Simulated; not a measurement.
Results of a calculation; reference values are marked as such.
Species: Md4+. Configuration: [Rn] 5f11 (the NIST ground configuration).

Level of theory: Dirac Kohn-Sham, LDA (Slater exchange, Perdew-Wang correlation), spin-unpolarised, spherical densities, finite nucleus; open shells fill j = l - 1/2 first; Fermi nuclear charge, rms radius 5.89 fm (estimated from 0.836 A^(1/3) + 0.57 fm) (a radial shooting solver on a logarithmic mesh with Libxc functionals).

Energy parts (eV):
| part | energy |
|---|---|
| total | -973911.81 |
| kinetic | 1262060.59 |
| electron-nucleus | -2574860.70 |
| Hartree | 353930.77 |
| exchange-correlation | -15042.46 |

Orbitals (lengths in bohr, moments of r in powers of bohr):
| orbital | occ. | eigenvalue (eV) | <1/r> | <r^4> |
|---|---|---|---|---|
| 1s1/2 | 2 | -145709.1 | 146.2 | 1.176e-07 |
| 2s1/2 | 2 | -28271.05 | 37.86 | 0.00001513 |
| 2p1/2 | 2 | -27406.27 | 37.97 | 8.335e-06 |
| 2p3/2 | 4 | -21254.58 | 25.41 | 0.00001882 |
| 3s1/2 | 2 | -7376.452 | 13.60 | 0.0005378 |
| 3p1/2 | 2 | -6968.746 | 13.54 | 0.0004457 |
| 3p3/2 | 4 | -5517.266 | 10.20 | 0.0008038 |
| 3d3/2 | 4 | -4872.299 | 10.11 | 0.0004959 |
| 3d5/2 | 6 | -4595.387 | 9.508 | 0.0005826 |
| 4s1/2 | 2 | -2010.249 | 5.837 | 0.01044 |
| 4p1/2 | 2 | -1818.952 | 5.738 | 0.01033 |
| 4p3/2 | 4 | -1422.871 | 4.590 | 0.01741 |
| 4d3/2 | 4 | -1119.995 | 4.420 | 0.01729 |
| 4d5/2 | 6 | -1050.067 | 4.207 | 0.01981 |
| 4f5/2 | 6 | -650.5615 | 3.973 | 0.01816 |
| 4f7/2 | 8 | -631.0114 | 3.894 | 0.01936 |
| 5s1/2 | 2 | -500.9662 | 2.663 | 0.1673 |
| 5p1/2 | 2 | -420.9651 | 2.554 | 0.1914 |
| 5p3/2 | 4 | -316.6180 | 2.111 | 0.3271 |
| 5d3/2 | 4 | -199.1981 | 1.895 | 0.4932 |
| 5d5/2 | 6 | -183.7435 | 1.808 | 0.5754 |
| 5f5/2 | 6 | -53.8028 | 1.333 | 2.561 |
| 5f7/2 | 5 | -51.4081 | 1.297 | 2.876 |
| 6s1/2 | 2 | -107.4545 | 1.126 | 3.713 |
| 6p1/2 | 2 | -82.5565 | 1.014 | 5.524 |
| 6p3/2 | 4 | -64.6967 | 0.8340 | 10.46 |
| 6d3/2 | 0 | -36.6208 | 0.6220 | 32.56 |
| 6d5/2 | 0 | -35.0736 | 0.5953 | 37.81 |
| 7s1/2 | 0 | -34.7118 | 0.4835 | 84.75 |

The highest occupied level is 5f7/2 at -51.408 eV. Summed over all electrons, <r^2> = 44.09 bohr^2, which gives a Langevin (diamagnetic) susceptibility term of -34.9 x 10^-6 cm^3/mol.

The run behind this took 0.17 s on one thread (processor not recorded).
